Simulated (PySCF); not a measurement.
Nuclear quadrupole coupling in `CCCS(=O)(=O)C(F)(F)F`

Compound: C4H7F3O2S.
Z-matrix (Å and degrees, GFN2-xTB geometry), rows numbered from 1:
```
C 
C   1  1.5228
C   2  1.5172  1  111.27
S   3  1.8182  2  108.53  1   -65.88
O   4  1.4270  3  112.13  2    92.90
O   4  1.4265  3  111.07  2   -43.20
C   4  1.9063  3  100.79  2  -155.33
F   7  1.3358  4  109.80  3    59.66
F   7  1.3214  4  112.41  3  -178.92
F   7  1.3359  4  109.15  3   -57.80
H   1  1.0870  2  110.14  3    59.88
H   1  1.0867  2  110.29  3   179.82
H   1  1.0877  2  110.73  3   -60.03
H   2  1.0926  1  110.22  3   121.16
H   2  1.0914  1  109.63  3  -119.63
H   3  1.0863  2  112.74  1    51.32
H   3  1.0868  2  111.96  1   177.37
```

Field gradients from the PBE0/pcSseg-1 density (PySCF, non-relativistic), principal values in atomic units, ordered |Vxx| ≤ |Vyy| ≤ |Vzz|:

```
atom      Vxx      Vyy     Vzz
  S4  -0.2275  -0.2511  0.4786
  O5  -0.5064  -0.7768  1.2831
  O6  -0.5164  -0.7437  1.2600
```

Q: Find the asymmetry η = (Vxx − Vyy)/Vzz and the couplings χ = eQV/h (234.96 MHz × Q in barn × V in au), with Q(33S) = −0.0678 b, Q(17O) = −0.0256 b.

A: 
```json
{"atom": "S4", "environment": "sulfonyl sulfur", "nucleus": "33S", "η": "0.05", "χzz (MHz)": "-7.62", "χxx (MHz)": "3.62", "χyy (MHz)": "4.00"}
{"atom": "O5", "environment": "sulfonyl oxygen", "nucleus": "17O", "η": "0.21", "χzz (MHz)": "-7.72", "χxx (MHz)": "3.05", "χyy (MHz)": "4.67"}
{"atom": "O6", "environment": "sulfonyl oxygen", "nucleus": "17O", "η": "0.18", "χzz (MHz)": "-7.58", "χxx (MHz)": "3.11", "χyy (MHz)": "4.47"}
```

Q: What is Vzz at S4 in SI units (1 au = 9.71736 × 10²¹ V/m²)?

A: 0.4786 au = 4.650 × 10²¹ V/m².

Q: And the gradient at the other heavy atoms, for which no coupling is worked out here?

A: 
| atom | environment | Vzz (au) | η |
| --- | --- | --- | --- |
| C1 | methyl carbon | 0.086 | 0.21 |
| C2 | chain CH2 carbon | 0.145 | 0.45 |
| C3 | sp3 carbon bound to sulfur | 0.292 | 0.07 |
| C7 | CF3 carbon | -0.363 | 0.06 |
| F8 | fluorine of a CF3 group | 2.896 | 0.02 |
| F9 | fluorine of a CF3 group | 2.942 | 0.02 |
| F10 | fluorine of a CF3 group | 2.897 | 0.02 |

Were the hydrogens deuterons (Q(2H) = 0.00286 b), χzz would run from 199 kHz (H15) to 213 kHz (H12).

One conformer (not necessarily the lowest) at the GFN2-xTB geometry, without solvent, vibrations or thermal averaging. GFN2-xTB bond lengths can be off by several hundredths of an ångström, more for odd bonds, and the gradients follow them. The small basis limits the accuracy of the gradients.

The PBE0/pcSseg-1 NMR shielding run behind this (17 atoms in its input) took 41 s of wall time on one thread of Arm Neoverse V1, with a peak memory of 0.98 GiB. The host was shared with other jobs, which can slow a run.
